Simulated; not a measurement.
Reaction (cleavage of the Al–P bond): `C#C[SiH2][PH][AlH2]` + HBr → `[AlH2][Br]` + `C#C[SiH2]P`

Calculated with an electronic-structure code (gas phase, PBE0-D4/def2-TZVP geometries, no zero-point term in ΔE). CCSD(T)/CBS is the MP2 limit (def2-TZVPP, def2-QZVPP) plus CCSD(T) − MP2 in def2-TZVPP, frozen cores. DFT in def2-TZVPP. HSE06 is defined as in plane-wave codes. For Br outer-core shells are correlated without core-valence functions, which leaves a few kJ/mol of doubt a bond. Scalar relativity is left out up to krypton. One conformer a species, not always the lowest.

Q: Is it downhill or uphill in electronic energy at CCSD(T)/CBS, and by how much? (Estimate.)

A: The calculation gave: Downhill: ΔE = -74.3 kJ/mol.

Q: What do these levels give: LDA (SPW92), PBE-D4, ωB97X-V, revPBE, BLYP, PBE0, HSE06, BHLYP, LC-ωPBE, HF/def2-SVP, MP2/def2-QZVPP, CCSD/CBS(def2)? (Estimate.)

A: The calculation gave: LDA (SPW92) -44.6, PBE-D4 -56.0, ωB97X-V -75.0, revPBE -73.4, BLYP -96.1, PBE0 -67.9, HSE06 -67.8, BHLYP -99.5, LC-ωPBE -70.5, HF/def2-SVP -123.2, MP2/def2-QZVPP -72.9, CCSD/CBS(def2) -82.9 kJ/mol.

Largest T1 diagnostic among the species: 0.014.

The D4 term adds +14.2 kJ/mol with B3LYP and +7.6 kJ/mol with PBE0; it sums over pairs of atoms, weighted by their polarisabilities, and B3LYP, whose exchange is more repulsive, gets the larger term. Leaving LDA and LC-ωPBE aside and taking each functional with its dispersion term where it has one, the values, not all of them listed here, spread over 33.8 kJ/mol, from B2PLYP to revPBE-D4. LDA lies +20.1 kJ/mol from PBE without D4. From PBE to PBE0 (25 % exact exchange), in def2-TZVPP and without D4, ΔE moves by −3.2 kJ/mol.

B3LYP here is the variant with VWN-RPA as its local correlation; programs differ in this.

Wall-clock times of runs on species here (2 to 11 atoms): revPBE-D4/def2-TZVPP single point (4 runs), 0.59 to 2.8 s each; CCSD(T)/def2-SVP single point (4 runs), 0.45 to 3.8 s each; LC-wPBE/def2-TZVPP single point (3 runs), 0.55 to 3.5 s each; wB97X-V/def2-TZVPP single point (4 runs), 1.1 to 10 s each; MP2/def2-QZVPP single point (2 runs), 26 s each; PBE0-D4/def2-TZVP vibrational analysis (4 runs), 3.5 s to 3 min each. They ran on 2 to 4 threads of AMD EPYC 7R13 or Arm Neoverse V1. The hosts were shared, so the times are rough. The program was a development build.
